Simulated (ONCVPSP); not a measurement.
# Building the ONCV potential for ruthenium (Ru) (PBE, fully relativistic).

Input for ONCVPSP 4.0.1:

```
# ATOM AND REFERENCE CONFIGURATION
# atsym  z   nc   nv     iexc    psfile
  Ru 44.00    6    5        4      upf
#
#   n    l    f
    1    0    2.00
    2    0    2.00
    2    1    6.00
    3    0    2.00
    3    1    6.00
    3    2   10.00
    4    0    2.00
    4    1    6.00
    4    2    7.00
    5    0    0.50
    5    1    0.50
#
# PSEUDOPOTENTIAL AND OPTIMIZATION
# lmax
    3
#
#   l,   rc,      ep,       ncon, nbas, qcut
    0    1.70    0.00    3    7    9.30
    1    2.00    0.00    3    6    6.40
    2    1.70    0.00    4    8   10.30
    3    1.55    0.29    4    8    7.30
#
# LOCAL POTENTIAL
# lloc, lpopt,  rc(5),   dvloc0
    3    5    1.55    0.00
#
# VANDERBILT-KLEINMAN-BYLANDER PROJECTORs
# l, nproj, debl
    0    2    3.00
    1    3    2.10
    2    2    0.50
    3    0    1.40
#
# MODEL CORE CHARGE
# icmod, fcfact, rcfact
    1    0.30    0.00
#
# LOG DERIVATIVE ANALYSIS
# epsh1, epsh2, depsh
   -4.00    5.00    0.02
#
# OUTPUT GRID
# rlmax, drl
    6.00    0.01
#
# TEST CONFIGURATIONS
# ncnf
    4
# nvcnf
#   n    l    f
    5
    4    0    2.00
    4    1    6.00
    4    2    7.00
    5    0    1.00
    5    1    0.00
#
    5
    4    0    2.00
    4    1    6.00
    4    2    7.00
    5    0    0.00
    5    1    0.00
#
    5
    4    0    2.00
    4    1    6.00
    4    2    6.00
    5    0    0.00
    5    1    0.00
#
    5
    4    0    2.00
    4    1    6.00
    4    2    6.00
    5    0    1.00
    5    1    1.00
#
```

Command:

```bash
oncvpspr.x < Ru.dat > Ru.out
```

Output (shortened: citation, most of the input echo, consistency checks and plot data are left out):

```
ONCVPSP  (Optimized Norm-Conservinng Vanderbilt PSeudopotential)
relativistic version 4.0.1

#   n    l    f        energy (Ha)
    1    0    2.00    -8.0580193D+02
    2    0    2.00    -1.1585653D+02
    2    1    6.00    -1.0224081D+02    -1.0705224D+02
    3    0    2.00    -2.0428540D+01
    3    1    6.00    -1.6197100D+01    -1.7013429D+01
    3    2   10.00    -9.9951575D+00    -1.0154190D+01
    4    0    2.00    -2.8363409D+00
    4    1    6.00    -1.6976165D+00    -1.8216982D+00
    4    2    7.00    -2.1685777D-01    -2.2878656D-01
    5    0    0.50    -1.7717098D-01
    5    1    0.50    -4.8570194D-02    -5.2688454D-02

Reference configufation results
  iterations    33
  all-electron total energy (Ha)   -4.53147776D+03

Begin loop to  construct optimized pseudo wave functions
and semi-local pseudopoentials for all angular momenta

Calculating optimized projector #   1

 for l=   0

    Fraction of norm inside rc  0.957442
    Optimizing pswf for qcut=   9.31 a_B^-1,  ecut=  43.33 Ha
    Residual kinetic energy error=  1.64D-08 Ha

    Energy error per electron        Cutoff
         Ha          eV             Ha
         0.01000     0.27211       20.18
         0.00100     0.02721       26.24
         0.00010     0.00272       31.09
         0.00001     0.00027       35.09

Calculating optimized projector #   2

 for l=   0

    Fraction of norm inside rc  0.056157
    Optimizing pswf for qcut=   9.31 a_B^-1,  ecut=  43.33 Ha
    Residual kinetic energy error=  4.81D-09 Ha

    Energy error per electron        Cutoff
         Ha          eV             Ha
         0.01000     0.27211       14.39
         0.00100     0.02721       22.11
         0.00010     0.00272       28.11
         0.00001     0.00027       32.75

   Wellstate for l =  1  n =  6 kap= -2
     eigenvalue =   2.0514
     asymptotic potential =   2.5514
     half-point radius =  3.2814

Calculating optimized projector #   1

 for l=   1

    Fraction of norm inside rc  0.964023
    Optimizing pswf for qcut=   6.39 a_B^-1,  ecut=  20.44 Ha
    Residual kinetic energy error=  8.94D-07 Ha

    Energy error per electron        Cutoff
         Ha          eV             Ha
         0.01000     0.27211       11.15
         0.00100     0.02721       14.13
         0.00010     0.00272       16.50
         0.00001     0.00027       18.65

Calculating optimized projector #   2

 for l=   1

    Fraction of norm inside rc  0.025965
    Optimizing pswf for qcut=   6.39 a_B^-1,  ecut=  20.44 Ha
    Residual kinetic energy error=  6.52D-08 Ha

    Energy error per electron        Cutoff
         Ha          eV             Ha
         0.01000     0.27211        6.71
         0.00100     0.02721       10.52
         0.00010     0.00272       13.65
         0.00001     0.00027       16.21

Calculating optimized projector #   3

 for l=   1

    Fraction of norm inside rc  0.218903
    Optimizing pswf for qcut=   6.39 a_B^-1,  ecut=  20.44 Ha
    Residual kinetic energy error=  9.07D-06 Ha

    Energy error per electron        Cutoff
         Ha          eV             Ha
         0.01000     0.27211       11.25
         0.00100     0.02721       14.68
         0.00010     0.00272       16.98
         0.00001     0.00027       20.86

   Wellstate for l =  1  n =  6 kap=  1
     eigenvalue =   2.0473

Calculating optimized projector #   1

 for l=   1

    Fraction of norm inside rc  0.970484
    Optimizing pswf for qcut=   6.39 a_B^-1,  ecut=  20.44 Ha
    Residual kinetic energy error=  1.50D-06 Ha

    Energy error per electron        Cutoff
         Ha          eV             Ha
         0.01000     0.27211       11.56
         0.00100     0.02721       14.55
         0.00010     0.00272       16.86
         0.00001     0.00027       19.04

Calculating optimized projector #   2

 for l=   1

    Fraction of norm inside rc  0.030544
    Optimizing pswf for qcut=   6.39 a_B^-1,  ecut=  20.44 Ha
    Residual kinetic energy error=  1.53D-07 Ha

    Energy error per electron        Cutoff
         Ha          eV             Ha
         0.01000     0.27211        7.24
         0.00100     0.02721       11.11
         0.00010     0.00272       14.31
         0.00001     0.00027       16.84

Calculating optimized projector #   3

 for l=   1

    Fraction of norm inside rc  0.228995
    Optimizing pswf for qcut=   6.39 a_B^-1,  ecut=  20.44 Ha
    Residual kinetic energy error=  7.27D-06 Ha

    Energy error per electron        Cutoff
         Ha          eV             Ha
         0.01000     0.27211       11.88
         0.00100     0.02721       15.30
         0.00010     0.00272       17.62
         0.00001     0.00027       20.61

   Wellstate for l =  2  n =  5 kap= -3
     eigenvalue =   0.2831
     asymptotic potential =   0.7831
     half-point radius =  6.8253

Calculating optimized projector #   1

 for l=   2

    Fraction of norm inside rc  0.594552
    Optimizing pswf for qcut=  10.29 a_B^-1,  ecut=  52.98 Ha
    Residual kinetic energy error=  6.74D-09 Ha

    Energy error per electron        Cutoff
         Ha          eV             Ha
         0.01000     0.27211       19.60
         0.00100     0.02721       26.75
         0.00010     0.00272       33.10
         0.00001     0.00027       38.73

Calculating optimized projector #   2

 for l=   2

    Fraction of norm inside rc  0.081348
    Optimizing pswf for qcut=  10.29 a_B^-1,  ecut=  52.98 Ha
    Residual kinetic energy error=  8.64D-10 Ha

    Energy error per electron        Cutoff
         Ha          eV             Ha
         0.01000     0.27211       14.74
         0.00100     0.02721       22.19
         0.00010     0.00272       29.19
         0.00001     0.00027       35.56

   Wellstate for l =  2  n =  5 kap=  2
     eigenvalue =   0.2712

Calculating optimized projector #   1

 for l=   2

    Fraction of norm inside rc  0.606917
    Optimizing pswf for qcut=  10.29 a_B^-1,  ecut=  52.98 Ha
    Residual kinetic energy error=  7.01D-09 Ha

    Energy error per electron        Cutoff
         Ha          eV             Ha
         0.01000     0.27211       19.95
         0.00100     0.02721       27.11
         0.00010     0.00272       33.43
         0.00001     0.00027       39.02

Calculating optimized projector #   2

 for l=   2

    Fraction of norm inside rc  0.079024
    Optimizing pswf for qcut=  10.29 a_B^-1,  ecut=  52.98 Ha
    Residual kinetic energy error=  8.82D-10 Ha

    Energy error per electron        Cutoff
         Ha          eV             Ha
         0.01000     0.27211       14.92
         0.00100     0.02721       22.42
         0.00010     0.00272       29.43
         0.00001     0.00027       35.80

   Wellstate for l =  3  n =  4 kap= -4
     eigenvalue =   0.2900
     asymptotic potential =   0.7900
     half-point radius =  9.4446

Calculating optimized projector #   1

 for l=   3

    Fraction of norm inside rc  0.001647
    Optimizing pswf for qcut=   7.30 a_B^-1,  ecut=  26.65 Ha
    Residual kinetic energy error=  5.63D-06 Ha

    Energy error per electron        Cutoff
         Ha          eV             Ha
         0.01000     0.27211        1.35
         0.00100     0.02721        8.48
         0.00010     0.00272       17.90
         0.00001     0.00027       24.83

   Wellstate for l =  3  n =  4 kap=  3
     eigenvalue =   0.2900

Calculating optimized projector #   1

 for l=   3

    Fraction of norm inside rc  0.001650
    Optimizing pswf for qcut=   7.30 a_B^-1,  ecut=  26.65 Ha
    Residual kinetic energy error=  5.68D-06 Ha

    Energy error per electron        Cutoff
         Ha          eV             Ha
         0.01000     0.27211        1.35
         0.00100     0.02721        8.50
         0.00010     0.00272       17.92
         0.00001     0.00027       24.85

Construct Vanderbilt / Kleinmman-Bylander projectors

B matrix Hermiticity error, ll=  0  kap= -1
   1   2    2.6294D-04

  Orthonormal projector coefficients  1.2192E+01  3.3743E+00

B matrix Hermiticity error, ll=  1  kap= -2
   1   2    8.4167D-05
   1   3   -4.6954D-04
   2   3    6.0995D-05

  Orthonormal projector coefficients  5.9461E+00  2.2621E+00 -1.2216E+00

B matrix Hermiticity error, ll=  1  kap=  1
   1   2    9.6520D-05
   1   3   -4.9968D-04
   2   3    6.5161D-05

  Orthonormal projector coefficients  5.8108E+00  2.2482E+00 -8.0446E-01

B matrix Hermiticity error, ll=  2  kap= -3
   1   2    3.3217D-05

  Orthonormal projector coefficients -3.6012E+00  1.9177E+00

B matrix Hermiticity error, ll=  2  kap=  2
   1   2    3.4037D-05

  Orthonormal projector coefficients -3.3576E+00  1.8857E+00

 Orthonormal scalar projector coefficients, l =  1
  5.8978E+00  2.2560E+00 -1.0782E+00 -2.8904E-03  2.3944E-03  7.7850E-04

 Orthonormal spin-orbit projector coefficients, l =  1
 -3.3812E-01  2.2455E-01 -1.3754E-01  9.0325E-02 -3.6068E-02  1.8177E-02

 Orthonormal scalar projector coefficients, l =  2
 -3.5032E+00  1.9047E+00 -3.8216E-04  3.9690E-05

 Orthonormal spin-orbit projector coefficients, l =  2
 -1.0985E-01  2.7213E-02 -5.0328E-03  2.9898E-03

 Orthonormal scalar projector coefficients, l =  3

 Orthonormal spin-orbit projector coefficients, l =  3

Model core correction analysis
  based on d2Exc/dn_idn_j

d2excae - all-electron derivatives

   -2.637787D-02   -2.318908D-02   -1.269272D-02   -1.239798D-03
   -4.772372D-04
   -2.320079D-02   -2.143301D-02   -1.309154D-02   -1.160519D-03
   -3.898029D-04
   -1.280476D-02   -1.326178D-02   -1.079515D-02   -1.179485D-03
   -2.065735D-04
   -1.391498D-03   -1.442325D-03   -1.672696D-03   -5.030107D-04
   -6.465620D-05
   -5.176682D-04   -4.678467D-04   -3.663623D-04   -1.030841D-04
   -1.877859D-05

d2excps - pseudofunction derivatives with no core correction

   -3.899913D-02   -3.395265D-02   -1.807771D-02   -1.979567D-03
   -7.491962D-04
   -3.396970D-02   -3.084790D-02   -1.848811D-02   -1.821225D-03
   -6.008512D-04
   -1.823790D-02   -1.873121D-02   -1.519780D-02   -1.669342D-03
   -2.948571D-04
   -2.196139D-03   -2.223457D-03   -2.373247D-03   -7.307631D-04
   -9.868358D-05
   -8.069415D-04   -7.122722D-04   -5.229648D-04   -1.535648D-04
   -2.912758D-05

rms 2nd derivative error    4.980042E-03

Polynomial model core charge

d2excps - pseudofunction derivatives with core correction

   -3.232934D-02   -2.913962D-02   -1.701339D-02   -1.401296D-03
   -5.630969D-04
   -2.915638D-02   -2.739914D-02   -1.774274D-02   -1.395619D-03
   -4.651329D-04
   -1.717338D-02   -1.798575D-02   -1.508770D-02   -1.559936D-03
   -2.610553D-04
   -1.617786D-03   -1.797763D-03   -2.263742D-03   -6.838639D-04
   -8.321712D-05
   -6.208104D-04   -5.765278D-04   -4.891308D-04   -1.380906D-04
   -2.408998D-05

rms 2nd derivative error    3.116806E-03

Pseudoatom total energy  -95.188144

Diagnostic tests using Vanderbilt-Kleinman-Bylander pseudopotentials
  relativistic with J = L +/- 1/2 projectors

   l  kap   rcore       rmatch      e in        delta e    norm test   slope test

   0  -1   1.7009632   1.7526081  -2.8363409   0.0000012   1.0001563   1.0001434
   0  -1   1.7009632   1.7526081  -0.1771710   0.0000036   1.0000388   1.0000268

   1  -2   2.0111218   2.0721839  -1.6976165  -0.0000047   1.0001429   1.0001378
   1   1   2.0111218   2.0721839  -1.8216982  -0.0000041   1.0001489   1.0001380
   1  -2   2.0111218   2.0721839  -0.0485702   0.0000010   1.0000330   1.0000171
   1   1   2.0111218   2.0721839  -0.0526885   0.0000027   1.0000514   1.0000357
   1  -2   2.0111218   2.0721839   2.0514298   0.0000232   1.0002098   1.0002098
   1   1   2.0111218   2.0721839   2.0236294   0.0000208   1.0002107   1.0002107

   2  -3   1.7009632   1.7526081  -0.2168578  -0.0000084   1.0000846   1.0000992
   2   2   1.7009632   1.7526081  -0.2287866   0.0000024   1.0000923   1.0000646
   2  -3   1.7009632   1.7526081   0.2831422  -0.0000074   1.0001548   1.0001548
   2   2   1.7009632   1.7526081   0.2809950  -0.0000063   1.0001585   1.0001585

   3  -4   1.5549814   1.6021941   0.2900000  -0.0003895   1.0000936   1.0000936
   3   3   1.5549814   1.6021941   0.2899956   0.0005509   0.9998800   0.9998800

Diagnostic tests using Vanderbilt-Kleinman-Bylander pseudopotentials
  relativistic with scalar and spin-orbit non-local projectors

   l  kap   rcore       rmatch      e in        delta e    norm test   slope test

   0  -1   1.7009632   1.7526081  -2.8363409   0.0000012   1.0001563   1.0001434
   0  -1   1.7009632   1.7526081  -0.1771710   0.0000036   1.0000388   1.0000268

   1  -2   2.0111218   2.0721839  -1.6976165  -0.0000388   1.0003534   1.0003351
   1   1   2.0111218   2.0721839  -1.8216982  -0.0000592   1.0003692   1.0003390
   1  -2   2.0111218   2.0721839  -0.0485702  -0.0000006   0.9999838   1.0000114
   1   1   2.0111218   2.0721839  -0.0526885   0.0000031   1.0000573   1.0000306
   1  -2   2.0111218   2.0721839   2.0514298   0.0005480   1.0000688   1.0000688
   1   1   2.0111218   2.0721839   2.0236294   0.0005992   1.0000724   1.0000724

   2  -3   1.7009632   1.7526081  -0.2168578  -0.0000118   1.0000874   1.0000911
   2   2   1.7009632   1.7526081  -0.2287866  -0.0000013   1.0000953   1.0000564
   2  -3   1.7009632   1.7526081   0.2831422  -0.0000182   1.0001596   1.0001596
   2   2   1.7009632   1.7526081   0.2809950  -0.0000176   1.0001631   1.0001631

   3  -4   1.5549814   1.6021941   0.2900000  -0.0003895   1.0000936   1.0000936
   3   3   1.5549814   1.6021941   0.2899956   0.0005509   0.9998800   0.9998800

Ghost test for J = L + 1/2

 Testing for bound ghosts
   n   l    E NL Schr. Eq   E Basis Diag.   E Cutoff

   1   0       -2.836340       -2.835980     65.87
   2   0       -0.177167       -0.118315     65.87

   2   1       -1.697621       -1.690853     55.61
   3   1       -0.048569        0.029448     55.61

   3   2       -0.216866       -0.212472    119.00

 Testing for highly-localized positive-energy ghosts
       l    <radius>/rc     E Basis Diag.   E Cutoff

       0        0.872275       16.117799     65.87  WARNING - GHOST(+)

Ghost test for J = L - 1/2

 Testing for bound ghosts
   n   l    E NL Schr. Eq   E Basis Diag.   E Cutoff

   1   0       -2.836340       -2.835980     65.87
   2   0       -0.177167       -0.118315     65.87

   2   1       -1.821702       -1.814340     55.61
   3   1       -0.052686        0.018814     55.61

   3   2       -0.228784       -0.224817    119.00

 Testing for highly-localized positive-energy ghosts
       l    <radius>/rc     E Basis Diag.   E Cutoff

       0        0.872275       16.117799     65.87  WARNING - GHOST(+)

Test configuration 0

   n   l kap    f        eae           eps        diff
   1   0  -1  2.0000 -805.80192986
   2   0  -1  2.0000 -115.85653244
   2   1  -2  4.0000 -102.24081268
   2   1   1  2.0000 -107.05223699
   3   0  -1  2.0000  -20.42853967
   3   1  -2  4.0000  -16.19710008
   3   1   1  2.0000  -17.01342891
   3   2  -3  6.0000   -9.99515751
   3   2   2  4.0000  -10.15419008
   4   0  -1  2.0000   -2.83634086   -2.83633962    1.24E-06
   4   1  -2  4.0000   -1.69761645   -1.69762111   -4.65E-06
   4   1   1  2.0000   -1.82169817   -1.82170226   -4.09E-06
   4   2  -3  4.2000   -0.21685777   -0.21686614   -8.37E-06
   4   2   2  2.8000   -0.22878656   -0.22878415    2.41E-06
   5   0  -1  0.5000   -0.17717098   -0.17716736    3.62E-06
   5   1  -2  0.3333   -0.04857019   -0.04856917    1.03E-06
   5   1   1  0.1667   -0.05268845   -0.05268577    2.68E-06

    Total energies and differences
      AE_ref= -4.53147776E+03  AE_tst= -4.53147776E+03  dif=  0.00E+00
      PS_ref= -9.51881442E+01  PS_tst= -9.51881442E+01  dif=  2.42E-13
      PSP excitation error= -2.42E-13

Test configuration 1

   n   l kap    f        eae           eps        diff
   1   0  -1  2.0000 -805.77100221
   2   0  -1  2.0000 -115.82671222
   2   1  -2  4.0000 -102.21095600
   2   1   1  2.0000 -107.02236043
   3   0  -1  2.0000  -20.39830201
   3   1  -2  4.0000  -16.16686776
   3   1   1  2.0000  -16.98320348
   3   2  -3  6.0000   -9.96501807
   3   2   2  4.0000  -10.12405468
   4   0  -1  2.0000   -2.80509767   -2.80498015    1.18E-04
   4   1  -2  4.0000   -1.66603084   -1.66598669    4.42E-05
   4   1   1  2.0000   -1.79019730   -1.79012239    7.49E-05
   4   2  -3  4.2000   -0.18655662   -0.18657456   -1.79E-05
   4   2   2  2.8000   -0.19837820   -0.19838373   -5.54E-06
   5   0  -1  1.0000   -0.15582064   -0.15580957    1.11E-05
   5   1  -2  0.0000   -0.03239408   -0.03239408    0.00E+00
   5   1   1  0.0000   -0.03613937   -0.03613937    0.00E+00

    Total energies and differences
      AE_ref= -4.53147776E+03  AE_tst= -4.53153997E+03  dif= -6.22E-02
      PS_ref= -9.51881442E+01  PS_tst= -9.52503586E+01  dif= -6.22E-02
      PSP excitation error= -2.60E-06

Test configuration 2

   n   l kap    f        eae           eps        diff
   1   0  -1  2.0000 -806.04267236
   2   0  -1  2.0000 -116.09416043
   2   1  -2  4.0000 -102.47862624
   2   1   1  2.0000 -107.29011907
   3   0  -1  2.0000  -20.66691822
   3   1  -2  4.0000  -16.43547657
   3   1   1  2.0000  -17.25179097
   3   2  -3  6.0000  -10.23329585
   3   2   2  4.0000  -10.39231992
   4   0  -1  2.0000   -3.07705125   -3.07736821   -3.17E-04
   4   1  -2  4.0000   -1.93937014   -1.93953049   -1.60E-04
   4   1   1  2.0000   -2.06319527   -2.06342348   -2.28E-04
   4   2  -3  4.2000   -0.45610790   -0.45610018    7.73E-06
   4   2   2  2.8000   -0.46830891   -0.46829479    1.41E-05
   5   0  -1  0.0000   -0.38567259   -0.38567259    0.00E+00
   5   1  -2  0.0000   -0.22248870   -0.22248870    0.00E+00
   5   1   1  0.0000   -0.23020002   -0.23020002    0.00E+00

    Total energies and differences
      AE_ref= -4.53147776E+03  AE_tst= -4.53127193E+03  dif=  2.06E-01
      PS_ref= -9.51881442E+01  PS_tst= -9.49823175E+01  dif=  2.06E-01
      PSP excitation error= -2.72E-06

Test configuration 3

psatom_r: WARNING lschvkbb convergence error n,l,kap,iter=   3   1  -2

ea(ii),et,emin,emax -5.256789E-02 -5.782467E-02 -5.782467E-02 -5.782467E-02
run_config_r: WARNING for fully non-local PS atom,
 WARNING no output for configuration 4

Test configuration 4

   n   l kap    f        eae           eps        diff
   1   0  -1  2.0000 -805.95437474
   2   0  -1  2.0000 -116.01678345
   2   1  -2  4.0000 -102.40055241
   2   1   1  2.0000 -107.21179889
   3   0  -1  2.0000  -20.58678067
   3   1  -2  4.0000  -16.35533671
   3   1   1  2.0000  -17.17171403
   3   2  -3  6.0000  -10.15402584
   3   2   2  4.0000  -10.31308317
   4   0  -1  2.0000   -2.98502983   -2.98423503    7.95E-04
   4   1  -2  4.0000   -1.83999377   -1.83960885    3.85E-04
   4   1   1  2.0000   -1.96568915   -1.96510564    5.84E-04
   4   2  -3  3.6000   -0.33110881   -0.33118612   -7.73E-05
   4   2   2  2.4000   -0.34421210   -0.34426455   -5.24E-05
   5   0  -1  1.0000   -0.22687214   -0.22683481    3.73E-05
   5   1  -2  0.6667   -0.07520114   -0.07519798    3.16E-06
   5   1   1  0.3333   -0.08128389   -0.08127644    7.45E-06

    Total energies and differences
      AE_ref= -4.53147776E+03  AE_tst= -4.53133238E+03  dif=  1.45E-01
      PS_ref= -9.51881442E+01  PS_tst= -9.50427149E+01  dif=  1.45E-01
      PSP excitation error= -4.82E-05
```

The run took about 8.6 s on one core of a shared server CPU.
